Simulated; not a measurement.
`Cl[SiH2]C[SiH2]Cl` + CH₃NH₂ → `CNC[SiH2]Cl` + `[SiH3]Cl`  (substitution at a C–Si bond)

Computed with an electronic-structure code on PBE0-D4/def2-TZVP structures; ΔE is electronic, products minus reactants. CCSD(T)/CBS is the MP2 limit (def2-TZVPP, def2-QZVPP) plus CCSD(T) − MP2 in def2-TZVPP, frozen cores. This one scheme is used for every species. Functionals use def2-TZVPP. B3LYP here is the variant with VWN-RPA as its local correlation; programs differ in this. Each species was taken in one conformer, which may not be the lowest.

```json
{"level": "r2SCAN-D4", "ΔE (kJ/mol)": "97.2"}
{"level": "B3LYP-D4", "ΔE (kJ/mol)": "90.1"}
{"level": "r2SCAN", "ΔE (kJ/mol)": "97.5"}
{"level": "PBE0", "ΔE (kJ/mol)": "95.4"}
{"level": "HF/def2-TZVPP", "ΔE (kJ/mol)": "91.0"}
{"level": "HF/def2-QZVPP", "ΔE (kJ/mol)": "91.2"}
{"level": "SCS-MP2/def2-QZVPP", "ΔE (kJ/mol)": "95.9"}
{"level": "MP2/CBS(def2)", "ΔE (kJ/mol)": "101.7"}
```

Task: What does CCSD(T)/CBS give? (Estimate.)

Result: The calculation gave: +96.8 kJ/mol. The listed levels differ from it by 0.4, -6.7, 0.7, -1.4, -5.8, -5.6, -0.9, 4.9 kJ/mol.

Largest T1 diagnostic among the species: 0.009.

CCSD(T)/CBS has its own doubt, a few kJ/mol and more with outer-core shells, so smaller differences from it don't rank the levels.

Wall times of runs on species here (5 to 13 atoms): PBE0-D4/def2-TZVPP single point (4 runs), 1.1 to 13 s each on 2 to 4 threads; PBE0-D4/def2-TZVP vibrational analysis (3 runs), 13 to 90 s each on 2 threads, plus one NVIDIA H100 GPU for one of the runs. The processor was Arm Neoverse V1 (where recorded). Some hosts and some GPUs were shared, so the times are rough. The program was a development build.
